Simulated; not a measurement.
Consider the redistribution: `C[S][GaH][Cl]` + `CC[N](C)[SnH]([F])[Cl]` → `CC[N](C)[GaH][Cl]` + `C[S][SnH]([F])[Cl]`.

Calculated with an electronic-structure code (gas phase, PBE0-D4/def2-TZVP geometries, no zero-point term in ΔE). CCSD(T)/CBS is the MP2 limit (def2-TZVPP, def2-QZVPP) plus CCSD(T) − MP2 in def2-TZVPP, frozen cores. Elements past krypton have def2 core potentials. For Ga, Sn outer-core shells are correlated without core-valence functions, which leaves a few kJ/mol of doubt a bond. Scalar relativity is left out up to krypton. One conformer a species, not always the lowest.

```csv
level,ΔE (kJ/mol)
MP2/def2-TZVPP,-14.4
SCS-MP2/def2-TZVPP,-15.1
CCSD(T)/def2-TZVPP,-13.6
MP2/def2-QZVPP,-14.0
```

(1) What does CCSD(T)/CBS give? (An estimate is asked.)

Largest T1 diagnostic among the species: 0.013.

## Answers

(1) The calculation gave: -12.4 kJ/mol. The listed levels differ from it by -2.0, -2.7, -1.2, -1.6 kJ/mol.

CCSD(T)/CBS has its own doubt, a few kJ/mol and more with outer-core shells, so smaller differences from it don't rank the levels.

Wall-clock times of runs on species here: PBE0-D4/def2-TZVP vibrational analysis (3 runs), 2.1 to 2.6 min each. They ran on 3 to 4 threads (processor not recorded), plus one NVIDIA H100 GPU for one of the runs. Some shared GPUs; development build.
